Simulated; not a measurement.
Geometry (Å), basis def2-TZVPD:
```xyz
3

Na    -0.94534    -0.37410    -0.72509
O      1.15904     0.34829     0.88123
H      1.12642     1.32881     0.92615
```

Output of a run of the program:

```
WARN dft: RAYON_NUM_THREADS=1 ignored (pool sized by the plan → 1); use --threads N
Functional definition: BLYP
integrals: 0.02 GiB planned
553 factors; their error is unknown
mean field: 0.20 GiB planned
mean field evaluation 1: about -6475.2625 eV, gradient 2.5e1 eV
mean field evaluation 2: about -6467.4639 eV, gradient 5.1e1 eV
mean field evaluation 4: about -6477.3889 eV, gradient 8.8e-1 eV
mean field evaluation 8: about -6477.3796 eV, gradient 1.6e-1 eV
mean field evaluation 16: about -6477.3796 eV, gradient 3.4e-5 eV
mean field evaluation 32: about -6477.2182 eV, gradient 2.7e-5 eV
mean field evaluation 64: about -6476.8835 eV, gradient 1.8e0 eV
mean field -6477.37964785 eV, -238.0393115329 hartree, gradient 2.8e-6 eV, S^2 2.002187; 5 other end points of the search recorded, 0 dependent functions left out
the calculation of the forces begins
reference -6477.37992929 eV, -238.0393218757 hartree; 11, 9 occupied and 73, 75 virtual orbitals, 553 factors
Total energy: -6477.37992929 eV, -238.0393218757 hartree
Atom 0 at    -0.945337    -0.374105    -0.725090 Å, force     0.057084     0.020048     0.043606 eV/Å
Atom 1 at     1.159036     0.348293     0.881230 Å, force    -0.036942    -0.596425    -0.069296 eV/Å
Atom 2 at     1.126419     1.328814     0.926153 Å, force    -0.020143     0.576377     0.025691 eV/Å
Dipole moment:     0.146346     0.200380     0.122280 e Å
```

Problem. Write an input that produces this run.

Solution. The 11 and 9 occupied orbitals and S^2 of 2.002 mark a triplet, an excited spin state of NaOH, whose ground state is a closed-shell singlet. Several inputs could match; the one computed here: 
Input:
```yaml
crystal:
  periodic: [false, false, false]
  atoms:
    - {symbol: Na, position_ang: [-0.94533733, -0.37410491, -0.72509004]}
    - {symbol: O, position_ang: [1.15903644, 0.34829250, 0.88122968]}
    - {symbol: H, position_ang: [1.12641913, 1.32881402, 0.92615296]}
basis:
  gaussian:
    orbitals: def2-TZVPD
hamiltonian:
  xc: {name: BLYP}
magnetization: {spin_polarized: true, initial_magnetization: 2}
output: {forces: true}
```
